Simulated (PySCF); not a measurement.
# Working out the ionisation energy of Rn⁺

Rn⁺ [Xe] 4f14 5d10 6s2 6p5 (2P) → Rn²⁺ [Xe] 4f14 5d10 6s2 6p4 (3P). Computed with PySCF 2.14 in x2c-TZVPPall (11s7p6d3f, 83 functions), with scalar relativity by spin-free X2C-1e. Frozen: [Kr] 4d10 4f14. Energies in hartree (1 hartree = 27.21139 eV):

```
            part    Rn⁺ (lower)   Rn²⁺ (upper)
             UHF  -23555.654893  -23554.961689
CCSD correlation      -0.569516      -0.541014
             (T)      -0.010013      -0.008499
```

Problem. What does Hartree-Fock give?

Solution. (-23554.961689) − (-23555.654893) = 0.693204 hartree = 18.863 eV.

Problem. What do CCSD and CCSD(T) give?

Solution. The CCSD correlation energies differ by 0.028502 hartree = 0.776 eV and the triples by 0.001514 hartree = 0.041 eV, so CCSD gives 19.639 eV and CCSD(T) 19.680 eV.

Reference: 18.99 ± 0.06 eV (theoretical estimate listed by NIST; NIST Atomic Spectra Database, ionization energies), between the lowest levels; spin-orbit coupling is absent from the calculation.

What remains against the reference includes basis incompleteness, the frozen core and higher excitations.
